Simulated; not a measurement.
Cu(C2H4)(NH2) (C₂H₆CuN). The state is a singlet with charge 0. Geometry PBE0-D4/def2-SVP.

```xyz
10

C    -0.316    1.184    0.905
C    -0.986    1.116   -0.304
Cu    0.256   -0.449   -0.114
N     1.113   -1.962   -0.511
H    -0.783    0.834    1.832
H     0.572    1.812    1.025
H    -0.646    1.688   -1.173
H    -2.002    0.710   -0.367
H     1.998   -2.032   -1.002
H     0.793   -2.900   -0.292
```

Q: Estimate the orbital energies around the gap (eV) with PBE-D4/def2-SVP, PBE-D4/def2-TZVP, BLYP-D4/def2-TZVP, B97M-V/def2-TZVP, PBE0-D4/def2-SVP.

A: 
| orbital | PBE-D4/def2-SVP | PBE-D4/def2-TZVP | BLYP-D4/def2-TZVP | B97M-V/def2-TZVP | PBE0-D4/def2-SVP |
| --- | --- | --- | --- | --- | --- |
| HOMO−9 | -10.29 | -10.60 | -10.47 | -10.93 | -11.65 |
| HOMO−8 | -9.09 | -9.38 | -9.22 | -9.68 | -10.64 |
| HOMO−7 | -8.91 | -9.09 | -9.05 | -9.58 | -10.63 |
| HOMO−6 | -7.56 | -7.82 | -7.64 | -8.09 | -8.94 |
| HOMO−5 | -7.04 | -7.30 | -7.17 | -7.40 | -8.68 |
| HOMO−4 | -6.01 | -6.28 | -6.21 | -6.60 | -8.15 |
| HOMO−3 | -5.89 | -6.26 | -6.17 | -6.53 | -8.15 |
| HOMO−2 | -5.87 | -6.23 | -6.15 | -6.52 | -8.11 |
| HOMO−1 | -5.43 | -5.68 | -5.60 | -5.83 | -6.94 |
| HOMO | -4.16 | -4.61 | -4.46 | -4.71 | -5.16 |
| LUMO | -1.70 | -2.00 | -1.86 | -1.89 | -0.92 |
| LUMO+1 | -0.07 | -0.28 | -0.29 | -0.21 | 0.60 |
| LUMO+2 | 1.70 | 1.07 | 1.02 | 1.27 | 2.63 |
| LUMO+3 | 1.84 | 1.44 | 1.38 | 1.55 | 2.67 |
| LUMO+4 | 2.21 | 1.47 | 1.44 | 1.65 | 3.01 |
| LUMO+5 | 2.25 | 1.83 | 1.91 | 2.11 | 3.38 |

Wall-clock times with 10 atoms in the input: PBE-D4/def2-SVP single point, 1.9 s; PBE0-D4/def2-SVP single point, 2.2 s; BLYP-D4/def2-TZVP single point, 3.3 s; PBE-D4/def2-TZVP single point, 3.4 s; B97M-V/def2-TZVP single point, 13 s. They ran on 2 threads of Arm Neoverse V1. Launch command: `dft run in.yaml --threads 2 --pin off --events-out ev --progress --plain --max-ram 4352MiB`. Each time covers all that its run computed. The hosts were shared, and the program was a development build.
